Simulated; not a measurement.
The numbers below are computed, except where a source is named.
V2+, 21 electrons, occupied as [Ar] 3d2 4f1 (not the ground configuration). Code: a radial shooting solver on a logarithmic mesh with Libxc functionals. Model: non-relativistic Kohn-Sham, r2SCAN, spin-polarised, spherical densities, point nucleus; open shells are filled with parallel spins first; meta-GGA in the generalised Kohn-Sham scheme.

Normalised radial functions P(r) = r R(r), r in bohr:

```
   r/bohr * 3s down, o 3p up, + 3d down (the largest magnitude, 1.12, reaches the edge; | marks zero, & curves that meet)
 0.002187                             &*
 0.003369                             & *
  0.00519                             &  *
 0.007994                             &   *
  0.01231                             &    *
  0.01897                             +o     *
  0.02898                             + o     *
  0.04464                             +   o   *
  0.06877                             +   *  o
   0.1059                         *   |+         o
   0.1632                 *           |  +         o
   0.2513                *            |      +  o
   0.3871                         o   |*           +
   0.5963         o                   |                   +*
   0.9185   o                         |                     +    *
    1.415             o               |              * +
    2.162                        o    |  *     +
     3.33                             & +
    5.129                             &
    7.901                             &
    12.17                             &
    18.75                             &
```

3s down: eigenvalue -98.210 eV, 2 radial nodes at r = 0.0883, 0.382 bohr, <r> = 0.946 bohr, 90 % of the charge inside 1.41 bohr. 3p up: eigenvalue -74.436 eV, 1 radial node at r = 0.350 bohr, <r> = 0.995 bohr, 90 % of the charge inside 1.52 bohr. 3d down (empty): eigenvalue -29.681 eV, 0 radial nodes, <r> = 1.17 bohr, 90 % of the charge inside 1.93 bohr.

The calculation behind this needed 0.27 s of wall time on one thread (processor not recorded).
